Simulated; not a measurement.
**Match the barriers**

Saddle point of CH6BNS, singlet (CH₆BNS ([CH3][B]([NH2])[SH]) → CH₄BN ([CH3][B][NH]) + H₂S; bonds formed: S2–H4; bonds broken: B1–S2, N3–H4), PBE0-D4/def2-TZVP structure:

```
atom    x (Å)    y (Å)    z (Å)
  B1   0.0099   0.2384  -0.2366
  S2  -1.8576  -0.7116   0.4678
  N3  -0.4390   0.5177  -1.4538
  H4  -1.7720  -0.2322  -0.8887
  C5   1.1412   0.2821   0.8268
  H6  -1.4946  -1.9660   0.1513
  H7   0.1240   0.9869  -2.1510
  H8   2.0251   0.7784   0.4165
  H9   1.4346  -0.7213   1.1469
 H10   0.8284   0.8276   1.7210
```

Computed with an electronic-structure code (basis: def2-TZVPP, with def2-QZVPP for the basis limit); correlated methods freeze the cores. Extrapolation: Hartree–Fock as exp(−7.88 √X), correlation as X^−2.97. Four methods, as single points on the PBE0-D4 structures, gave these electronic barriers from the start structure: 242.3, 268.7, 291.6, 323.6 kJ/mol.

**Question.** The methods were, in alphabetical order, BHLYP-D4, HF, PBE0-D4, SPW92. Which gave which? (A judgement: the text doesn't fix the answer.)

**Answer.** Computed: SPW92 242.3; PBE0-D4 268.7; BHLYP-D4 291.6; HF 323.6 kJ/mol. For comparison, CCSD(T) at an estimated basis limit (MP2 extrapolated from triple and quadruple zeta, plus CCSD(T) − MP2 in triple zeta) gives 273.5 kJ/mol.

No T1 diagnostic of these runs exceeds 0.014.

Labels in which every atom is bracketed show which atoms are joined, not bond orders.

For scale, one of the runs: CCSD(T)/def2-TZVPP, 219 basis functions, launched by `dft run in.yaml --threads 4 --pin off --events-out ev --progress --plain --max-ram 9574MiB`. The run took 36 s on 4 CPU threads of an Intel Xeon Platinum 8488C (shared host), with 3.4 GiB of host memory at its peak.
